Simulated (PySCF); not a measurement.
Structure elucidation problem

An unknown has the formula C₄H₁₀FNSi₂. Its calculated NMR data are:

$^{1}$H NMR (400 MHz, computed): δ 6.84 (m, 1H), 6.52 (m, 1H), 5.72 (m, 1H), 5.27 (m, 1H), 5.26 (m, 2H), 5.07 (m, 1H), 4.55 (s, 3H).

$^{13}$C{$^{1}$H} NMR (computed): δ 143.4, 141.9, 116.6, 116.2.

All values are calculated (PySCF 2.14): coordinates at the GFN2-xTB level, PBE0/pcSseg-1 with gauge-including orbitals. No solvent, a single conformation, relativity neglected, fast rotation and ring inversion assumed for equivalent nuclei.

References, each an isolated molecule treated in the same way: $^{1}$H (σ = 31.72 ppm), $^{13}$C (σ = 186.93 ppm) against TMS.

Question: Choose the structure that fits.
A. F[SiH2]N1C[SiH2]C12CC2
B. F[Si@H]1[SiH2]CN1C1CC1
C. C=C/C=C/N([SiH3])[SiH2]F

Answer: C. 

The formula gives 2 degrees of unsaturation (no ring in the answer). 4 carbon signals for 4 carbons: no two carbons are equivalent. Carbon types of the structure: 3 × CH, 1 × CH2, leaving 5 H on heteroatoms. δC 143.4: alkene CH; an sp2 carbon of a C=C bond. δC 141.9: alkene carbon bearing nitrogen; an sp2 carbon further deshielded by the attached heteroatom. δC 116.6: β carbon of an enol-ether or enamine type C=C. δC 116.2: terminal =CH2 carbon; the olefinic region. δH 6.84: hydrogen on an alkene carbon bearing nitrogen; attached to an sp2 carbon and in the plane of the double bond.

The others: F[Si@H]1[SiH2]CN1C1CC1 would give 10 signals for carbon-bound and other non-exchanging H, not 7; F[SiH2]N1C[SiH2]C12CC2 would give 3 carbon signals, not 4.

Splittings by $^{19}$F in the carbon and heteronuclear signals aren't shown, as no couplings were computed. Shifts are as computed. Against solution values, carbons near 30 ppm lie about +3 ppm off and those near 130 ppm about +5 ppm. Of 1211 compounds with measured shifts, 218 miss one by over three times the rms of a fit or turn the order of signals round; such compounds aren't used in these exercises. Multiplicities follow the n + 1 count of equivalent neighbours, as no J values were calculated; m marks all less simple cases, F and P coupling included.

Time and hardware: 3 timed runs behind this (PBE0/pcSseg-1 NMR shielding; inputs of 18 atoms) took 36 to 74 s of wall time each, on one thread of various Arm Neoverse and Intel Xeon processors. The hosts were shared with other jobs, which can slow a run.
